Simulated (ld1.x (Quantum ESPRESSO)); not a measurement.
Ac: excitation energies, all-electron against PAW

| Property | Result |
| --- | --- |
| Element | actinium |
| Generator | ld1.x (Quantum ESPRESSO) 7.5 |
| Type | PAW |
| Functional | LDA (PZ) |
| Relativity | scalar-relativistic |
| Frozen core | [Xe] 4f14 5d10 |
| Valence charge | 11 |
| Reference configuration | 5f0 6s2 6p6 6d1 7s1.75 7p0 (charge +0.25) |
| Partial waves | 6s (bound): rcut 2.00, rcutus 2.75 bohr; 7s (bound): rcut 2.00, rcutus 2.75 bohr; 6p (bound): rcut 2.85, rcutus 3.55 bohr; 7p (bound, empty): rcut 2.85, rcutus 3.55 bohr; 6d (bound): rcut 3.45, rcutus 4.20 bohr; 6d channel at 2.6 Ry: rcut 3.45, rcutus 4.20 bohr; 5f (bound, empty): rcut 1.75, rcutus 1.85 bohr; 5f channel at 0.9 Ry: rcut 1.75, rcutus 1.85 bohr |
| Local potential | all-electron potential smoothed inside 2.65 bohr (lloc = -1) |
| Core correction | a·sin(br)/r model core, default radius (ld1.x builds one for every PAW set, though the input has nlcc=.false.) |
| Augmentation charge | BESSEL, radius 1.60 bohr |

Energies are relative to the spin-unpolarised reference configuration 5f0 6s2 6p6 6d1 7s1.75 7p0; without spin polarisation the order of configurations can differ from experiment. Not all tests gave a result: test run stopped at test 5 of 9 (problems with find_qi), 1 before it not solved. Left out of the table: 5f0 6s2 6p5 6d1 7s2 7p0 (solver errors, printed error -484 eV).

Its overlap operator is not positive definite in a basis up to 400 Ry (lowest eigenvalue p -0.21), so the file is unfit for use: the generalised eigenproblem breaks down once the basis is large enough, and its test numbers describe a broken file.

| valence configuration | charge | ΔE all-electron (eV) | error AE − PS (meV) |
| --- | --- | --- | --- |
| 5f0 6s2 6p6 6d1 7s2 7p0 | 0 | -1.165 | +0.3 |
| 5f0 6s2 6p6 6d1 7s1 7p0 | +1 | 5.293 | -0.6 |
| 5f0 6s2 6p6 6d1 7s0 7p0 | +2 | 16.820 | +2.0 |

Levels in the configuration 5f0 6s2 6p6 6d1 7s2 7p0:

```tsv
level	all-electron (eV)	pseudo (eV)
6s	-40.823	-40.827
6p	-20.248	-20.251
6d	-2.378	-2.378
7s	-4.090	-4.091
```

The ghost test of this file was not conclusive.

The calculation behind this took 3.9 s of wall time on one thread (processor not recorded).
